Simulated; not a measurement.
`FC1=C(F)C(F)(F)C1` and `FC1=CCC1(F)F` differ in one atom or group.

PBE0-D4/def2-TZVP geometries, multiplicity 1.

```tsv
property	`FC1=C(F)C(F)(F)C1`
HOMO–LUMO gap (PBE/def2-TZVPP) / eV	5.56
HOMO energy (ωB97M-V/def2-TZVPP) / eV	-10.20
zero-point energy (PBE0-D4/def2-TZVP) / kJ/mol	149.1
ideal-gas entropy at 298 K and 1 bar (rigid rotor, harmonic PBE0-D4/def2-TZVP) / J/(mol·K)	341
HOMO–LUMO gap (ωB97M-V/def2-TZVPP) / eV	12.42
LUMO energy (PBE/def2-TZVPP) / eV	-1.07
```

Q: Give the same properties after the change, and the shifts. (An estimate is asked.)

A: The calculation gave: 
| property | `FC1=CCC1(F)F` | shift |
| --- | --- | --- |
| HOMO–LUMO gap (PBE/def2-TZVPP) / eV | 5.33 | -0.23 |
| HOMO energy (ωB97M-V/def2-TZVPP) / eV | -10.26 | -0.06 |
| zero-point energy (PBE0-D4/def2-TZVP) / kJ/mol | 168.6 | 19.5 |
| ideal-gas entropy at 298 K and 1 bar (rigid rotor, harmonic PBE0-D4/def2-TZVP) / J/(mol·K) | 322 | -19 |
| HOMO–LUMO gap (ωB97M-V/def2-TZVPP) / eV | 12.08 | -0.34 |
| LUMO energy (PBE/def2-TZVPP) / eV | -1.42 | -0.35 |

With PBE0 the HOMO falls by 0.05 eV and the LUMO falls by 0.36 eV, so the gap narrows by about 0.31 eV. PBE moves the HOMO by -0.12 eV and ωB97M-V by -0.06 eV.

Positive LUMOs are unbound, so they and the gaps depend on the basis.

Wall-clock times of runs on species here (10 atoms): PBE0-D4/def2-TZVPP single point (2 runs), 3 to 8.5 s each; B97M-V/def2-TZVPP single point (2 runs), 10 to 17 s each; PBE0-D4/def2-TZVP relaxation (2 runs), 25 to 54 s each; PBE0-D4/def2-TZVP vibrational analysis (2 runs), 2.9 to 4.6 min each. They ran on 4 threads of Arm Neoverse V1. The hosts were shared with other jobs. The program was a development build.
